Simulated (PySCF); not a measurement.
PySCF input:

```python
from pyscf import gto, scf, dft

mol = gto.M(
    atom='''
    Si   -1.11042029   -0.08949484    0.26156597
    P     1.07640026    0.11080290   -0.26180823
    H    -1.90868884    0.17960327   -0.96650155
    H    -1.44256787    0.94929489    1.27566173
    H     1.17425847   -1.10142406   -0.99033351
    H     1.57687840   -0.43658982    0.94637320
    ''',
    basis='def2-tzvpd',
    charge=0,
    spin=1,
    verbose=4,
)

mf = dft.UKS(mol, xc='bp86').density_fit(auxbasis='def2-universal-jkfit')
mf.grids.level = 3
mf.conv_tol = 1e-9
mf.max_cycle = 100
mf.max_memory = 1500
mf.kernel()
if not mf.converged:
    mf = mf.newton()
    mf.kernel(mf.make_rdm1())
for _ in range(2):
    mo, _, stable, _ = mf.stability(return_status=True)
    if stable:
        break
    mf.kernel(mf.make_rdm1(mo, mf.mo_occ))
mf.analyze()
```

Which total energy does the run end on?

-633.28524 Eh (BP86/def2-TZVPD).

It need not be the lowest isomer of its formula.
